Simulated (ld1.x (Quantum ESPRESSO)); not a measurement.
# LDA (PZ) PAW dataset for Mg, fully relativistic all-electron reference.

Input for ld1.x (Quantum ESPRESSO) 7.5:

```
&input
   title='Mg', zed=12., rel=2, dft='PZ', iswitch=3,
   config='[Ne] 3s2 3p0 3d-2', rel_dist='average',
   nld=5, rlderiv=3.35, eminld=-2.0, emaxld=5.0, deld=0.02
 /
 &inputp
   pseudotype=3, lpaw=.true., tm=.true., lloc=-1, rcloc=2.20,
   nlcc=.true., new_core_ps=.true., rcore=2.50,
   which_augfun='PSQ', rmatch_augfun=1.70,
   file_pseudopw='Mg.UPF', file_wfcaegen='ae.wfc', file_wfcncgen='nc.wfc', file_beta='beta', file_chi='chi', file_wfcusgen='us.wfc'
 /
6
3S  1  0   2.00   0.00  2.60  2.90  0.0
3S  1  0   0.00   2.85  2.60  2.90  0.0
3P  2  1   0.00   0.00  2.75  3.10  0.0
3P  2  1   0.00   0.25  2.75  3.10  0.0
3D  3  2  -2.00   0.35  1.90  2.65  0.0
3D  3  2  -2.00   2.25  1.90  2.65  0.0
 &test
   configts(1)='3s2 3p0'
 /
```

Command:

```bash
ld1.x < Mg.in > Mg.out
```

The program printed (shortened: banner, matrices, multipoles, cross overlaps and the repeated all-electron block are left out):

```
Program LD1 v.7.5
     --------------------------- All-electron run ----------------------------

     Mg
     dirac relativistic calculation

     atomic number is 12.00
     dft =PZ   lsd =0 sic =0 latt =0  beta=0.20 tr2=1.0E-14
     Exchange-correlation= PZ
                           (   1   1   0   0   0   0   0)
     mesh =1129 r(mesh) = 100.99726 a.u. xmin = -7.00 dx = 0.01250
     1 Ry =  13.60569312 eV, c = 137.03599908

     n l j   nl                  e(Ry)          e(Ha)          e(eV)
     Spin orbit split results
     1 0 0.5 1S 1( 2.00)       -92.1202       -46.0601     -1253.3594
     2 0 0.5 2S 1( 2.00)        -5.8269        -2.9135       -79.2792
     2 1 0.5 2P 1( 2.00)        -3.4472        -1.7236       -46.9015
     2 1 1.5 2P 1( 4.00)        -3.4260        -1.7130       -46.6129
     3 0 0.5 3S 1( 2.00)        -0.3519        -0.1759        -4.7873
     3 1 0.5 3P 1( 0.00)        -0.1016        -0.0508        -1.3819
     3 1 1.5 3P 1( 0.00)        -0.1010        -0.0505        -1.3747
     Averaged results
     1 0     1S 1( 2.00)       -92.1202       -46.0601     -1253.3594
     2 0     2S 1( 2.00)        -5.8269        -2.9135       -79.2792
     2 1     2P 1( 6.00)        -3.4331        -1.7165       -46.7091
     3 0     3S 1( 2.00)        -0.3519        -0.1759        -4.7873
     3 1     3P 1( 0.00)        -0.1012        -0.0506        -1.3771

     final scf error:  8.0E-15 reached in  22 iterations

     Etot =    -398.907598 Ry,    -199.453799 Ha,   -5427.414360 eV

     Ekin =     399.012988 Ry,     199.506494 Ha,    5428.848270 eV
     Encl =    -958.600519 Ry,    -479.300260 Ha,  -13042.424490 eV
     Eh   =     191.635157 Ry,      95.817579 Ha,    2607.329144 eV
     Exc  =     -30.955224 Ry,     -15.477612 Ha,    -421.167284 eV

     normalization and overlap integrals

     s(1S/1S) =  1.000000  <r> =   0.1311  <r2> =    0.0232  r(max) =   0.0854
     s(2S/2S) =  1.000000  <r> =   0.7008  <r2> =    0.5921  r(max) =   0.5502
     s(2P/2P) =  1.000000  <r> =   0.6892  <r2> =    0.6119  r(max) =   0.4736
     s(2P/2P) =  1.000000  <r> =   0.6916  <r2> =    0.6159  r(max) =   0.4796
     s(3S/3S) =  1.000000  <r> =   3.1307  <r2> =   11.5223  r(max) =   2.5284
     s(3P/3P) =  1.000000  <r> =   4.5173  <r2> =   24.5862  r(max) =   3.4994
     s(3P/3P) =  1.000000  <r> =   4.5270  <r2> =   24.6902  r(max) =   3.4994

     ------------------------ End of All-electron run ------------------------

     --------------------- Generating PAW atomic setup --------------------

      Generating local potential from pseudized AE potential:
      Matching radius rcloc =   2.2000

      Local pseudo, rcloc= 2.204 Estimated cut-off energy=     4.86 Ry

      Computing core charge for nlcc:

       r > 2.53 : true rho core
      Core charge pseudized with two Bessel functions
      Integrated core pseudo-charge :   0.40

     Fully relativistic calculation: |psi|^2

     Wfc 3S LC norm =  0.99998179 SC norm =  0.00001694 missing  0.00000126
     Speed at rcutus      0.305 a.u.,  v/c =  0.002226,  (v/c)^2 =  0.00000495

     Wfc 3P LC norm =  0.99999067 SC norm =  0.00000923 missing  0.00000010
     Speed at rcutus      0.317 a.u.,  v/c =  0.002315,  (v/c)^2 =  0.00000536

     Wfc 3P LC norm =  0.99999070 SC norm =  0.00000692 missing  0.00000238
     Speed at rcutus      0.317 a.u.,  v/c =  0.002313,  (v/c)^2 =  0.00000535
      Wfc-us  3S rcutus= 2.901  Estimated cut-off energy=     5.47 Ry
      Wfc-us  3S rcutus= 2.901  Estimated cut-off energy=    14.00 Ry
      Wfc-us  3P rcutus= 3.127  Estimated cut-off energy=     7.55 Ry
      Wfc-us  3P rcutus= 3.127  Estimated cut-off energy=     7.54 Ry
      Wfc-us  3P rcutus= 3.127  Estimated cut-off energy=     8.24 Ry
      Wfc-us  3P rcutus= 3.127  Estimated cut-off energy=     8.23 Ry
      Wfc-us  3D rcutus= 2.625  Estimated cut-off energy=    15.34 Ry
      Wfc-us  3D rcutus= 2.625  Estimated cut-off energy=    15.34 Ry
      Wfc-us  3D rcutus= 2.625  Estimated cut-off energy=    21.07 Ry
      Wfc-us  3D rcutus= 2.625  Estimated cut-off energy=    21.06 Ry

     Required augmentation: PSQ   radius:    1.700000

     Q pseudized with Bessel functions
     Expected ecutrho=     530.0493 due to l1=  2   l2=  2

     Estimated PAW energy =  -31.775806 Ryd

     ------------------- End of pseudopotential generation -------------------

     Computing logarithmic derivative in   3.34967
     Computing logarithmic derivative in   3.34967
     Computing the partial wave expansion
     R is outside the sphere for l=    0 j= 0.50
     R is outside the sphere for l=    0 j= 0.50
     R is outside the sphere for l=    1 j= 0.50
     R is outside the sphere for l=    1 j= 0.50
     R is outside the sphere for l=    1 j= 1.50
     R is outside the sphere for l=    1 j= 1.50
     R is outside the sphere for l=    2 j= 1.50
     R is outside the sphere for l=    2 j= 1.50
     R is outside the sphere for l=    2 j= 2.50
     R is outside the sphere for l=    2 j= 2.50

     ---------------------- Testing the pseudopotential ----------------------

     Mg
     dirac relativistic calculation

     atomic number is 12.00   valence charge is  2.00
     dft = SLA  PZ   NOGX NOGC   lsd =0 sic =0 latt =0  beta=0.20 tr2=1.0E-14
     mesh =1129 r(mesh) = 100.99726 xmin = -7.00 dx = 0.01250

     n l  j  nl             e AE (Ry)       e PS (Ry)    De AE-PS (Ry)
     1 0 0.5 3S   1( 2.00)       -0.35186       -0.35186        0.00000
     2 1 0.5 3P   1( 0.00)       -0.10156       -0.10156       -0.00000
     2 1 1.5 3P   1( 0.00)       -0.10104       -0.10104        0.00000

     eps = 4.5E-17  iter =  3

     Etot =    -398.907598 Ry,    -199.453799 Ha,   -5427.414360 eV
     Etotps =   -31.775807 Ry,     -15.887904 Ha,    -432.331880 eV

     Ekin =       2.743054 Ry,       1.371527 Ha,      37.321150 eV
     Encl =      -4.720908 Ry,      -2.360454 Ha,     -64.231221 eV
     Ehrt =       1.157272 Ry,       0.578636 Ha,      15.745482 eV
     Ecxc =     -30.955225 Ry,     -15.477612 Ha,    -421.167291 eV
     (Ecc =      -0.167713 Ry,      -0.083856 Ha,      -2.281845 eV)

     ---------------------- End of pseudopotential test ----------------------
```

Generation and configuration tests took about 1.2 s on one core of a shared server CPU.
